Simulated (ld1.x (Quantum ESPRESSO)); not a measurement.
Pseudopotential generation for neptunium (Np): TM, PBE, fully relativistic.

```
Element                 : neptunium
Generator               : ld1.x (Quantum ESPRESSO) 7.5
Type                    : norm-conserving Troullier–Martins (Kleinman–Bylander form)
Functional              : PBE
Relativity              : fully relativistic
Frozen core             : [Xe] 4f14 5d10
Valence charge          : 15
Reference configuration : 5f3 6s2 6p6 6d2 7s2 7p0
Partial waves           : 6p (bound): rc 2.65 bohr; 6d (bound): rc 3.95 bohr; 5f (bound): rc 1.85 bohr; 6s (bound): rc 1.80 bohr
Local potential         : the s channel
Core correction         : Bessel-smoothed model core, default radius (core density twice the valence density)
```

Open shells are filled in proportion to 2j + 1 (rel_dist='average').

Occupied shells without a wave of their own: 7s. They enter only through the test configuration that unscreens the potential, and ld1.x also counts them in the model core charge.

All-electron outer shells of the reference configuration (PBE, scalar-relativistic, ld1.x):

```csv
shell,level (eV),outermost node (bohr),outermost maximum (bohr)
5p,-222.07,0.40,0.69
5d,-109.09,0.42,0.77
6s,-52.85,0.76,1.31
6p,-26.14,0.87,1.56
5f,-7.48,0.43,1.00
7s,-4.68,1.69,3.29
6d,-3.07,1.04,2.24
7p,-1.21,2.12,4.73
```

(1) Tests: 5f4 6s2 6p6 6d1 7s2 7p0; 5f4 6s2 6p6 6d1 7s1 7p0; 5f4 6s2 6p6 6d1 7s0 7p0; 5f4 6s2 6p6 6d2 7s1 7p0; 5f3 6s2 6p6 6d1 7s2 7p0; 5f5 6s2 6p6 6d1 7s0 7p0; 5f4 6s2 6p6 6d1 7s0 7p2. Which has the largest error in its energy relative to the reference configuration, and how large is it?

Results:

(1) 5f4 6s2 6p6 6d1 7s0 7p0, with -1231 meV (all-electron minus pseudo) on +16.06 eV.

An occupied level of the Bessel-basis test differs from the generator's by 0.82 Ry, so cutoffs and ghosts were not judged. The potential misses its own reference levels by up to 0.3 eV. ld1.x takes every shell without a wave as core, so the model core holds the 7s electrons as well and exchange and correlation see them twice. This cancels in the reference configuration, but the file is broken for other ones, and its errors say nothing about a proper core correction.

Run time: the calculation behind this took 2.9 s on one thread (processor not recorded).
